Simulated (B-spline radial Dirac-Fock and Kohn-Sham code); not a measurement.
**The Se-like isoelectronic sequence (34 electrons), Z = 74 to 86**

Level of theory: relaxed Dirac-Fock hole states (ΔSCF) with Breit and QED corrections and a finite nucleus; a radial B-spline solver. Binding energies in eV, tabulated ground configurations ([Ar] 3d10 4s2 4p4 throughout). No correlation.

| ion | 1s | 3s | 4s | outermost level | NIST ionisation energy |
| --- | --- | --- | --- | --- | --- |
| W⁴⁰⁺ | 71408.6 | 4621.5 | 2139.3 | 1970.8 (4p) | 1940.6 ± 2 |
| Re⁴¹⁺ | 73641.2 | 4811.0 | 2234.2 | 2058.2 (4p) | 2025 ± 4 |
| Os⁴²⁺ | 75917.6 | 5005.1 | 2331.4 | 2147.6 (4p) | 2112 ± 4 |
| Ir⁴³⁺ | ? | ? | ? | ? | ? |
| Pt⁴⁴⁺ | 80606.6 | 5407.0 | 2532.6 | 2332.3 (4p) | 2291 ± 4 |
| Au⁴⁵⁺ | 83020.3 | 5615.0 | 2636.8 | 2427.7 (4p) | 2383 ± 4 |
| Hg⁴⁶⁺ | 85481.0 | 5827.7 | 2743.3 | 2525.0 (4p) | 2478 ± 4 |
| Tl⁴⁷⁺ | 87990.0 | 6045.4 | 2852.3 | 2624.4 (4p) | 2574 ± 4 |
| Pb⁴⁸⁺ | 90547.6 | 6267.9 | 2963.7 | 2725.9 (4p) | 2671 ± 4 |
| Bi⁴⁹⁺ | 93155.2 | 6495.6 | 3077.6 | 2829.4 (4p) | 2771 ± 4 |
| Po⁵⁰⁺ | 95813.0 | 6728.3 | 3194.0 | 2934.9 (4p) | 2873 ± 4 |
| At⁵¹⁺ | 98524.2 | 6966.3 | 3312.9 | 3042.6 (4p) | 2977 ± 4 |
| Rn⁵²⁺ | 101283.5 | 7209.4 | 3434.4 | 3152.3 (4p) | 3082 ± 4 |

Task: Fill in the row of Ir⁴³⁺.

Result: 1s 78239.4, 3s 5203.7, 4s 2430.8, outermost 2238.9 (4p), NIST 2201 ± 4 eV.

NIST's values are for the lowest levels; a dash marks a value that is missing or belongs to another shell. Their kind here: semi-empirical, theoretical. Where a p, d or f shell is open in either ion the computed value averages over both j values and all terms, while the table refers to the lowest levels; that difference holds spin-orbit splitting (largest in heavy or highly charged ions), term energies where several electrons share open shells, and correlation, and it can reach 10 % or more.
